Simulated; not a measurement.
Tl V, 77 electrons, occupied as [Xe] 4f14 5d9 (the NIST ground configuration). Method: Dirac Kohn-Sham, LDA (Slater exchange, Perdew-Wang correlation), spin-unpolarised, spherical densities, finite nucleus; open shells fill j = l - 1/2 first; Fermi nuclear charge, rms radius 5.4759 fm; computed with a radial shooting solver on a logarithmic mesh with Libxc functionals.

Normalised radial functions P(r) = r R(r) (large component), r in bohr:

r,4f5/2,5d3/2,6s1/2
0.003187,0.0000,0.0004,0.0767
0.004949,0.0000,0.0011,0.0904
0.007746,0.0001,0.0031,0.0925
0.01212,0.0004,0.0093,0.0675
0.01898,0.0018,0.0267,0.0010
0.0297,0.0082,0.0710,-0.0953
0.04611,0.0338,0.1613,-0.1439
0.07218,0.1249,0.2914,-0.0298
0.113,0.3787,0.3285,0.1818
0.1768,0.8735,0.0392,0.0925
0.2768,1.4025,-0.4359,-0.2679
0.4332,1.4396,-0.3232,-0.0390
0.6726,0.9010,0.4902,0.4421
1.053,0.3071,0.9949,-0.0380
1.648,0.0481,0.6938,-0.7880
2.579,0.0025,0.2107,-0.6161
4.036,0.0000,0.0205,-0.1311
6.267,0.0000,0.0004,-0.0057

4f5/2: eigenvalue -163.04 eV, 0 radial nodes, <r> = 0.464 bohr, 90 % of the charge inside 0.740 bohr. 5d3/2: eigenvalue -61.115 eV, 2 radial nodes at r = 0.183, 0.527 bohr, <r> = 1.28 bohr, 90 % of the charge inside 1.91 bohr. 6s1/2 (empty): eigenvalue -47.268 eV, 5 radial nodes at r = 0.0191, 0.0768, 0.198, 0.446, 1.03 bohr, <r> = 2.05 bohr, 90 % of the charge inside 2.91 bohr.

Time and hardware: the run behind this took 0.17 s on one thread (processor not recorded).
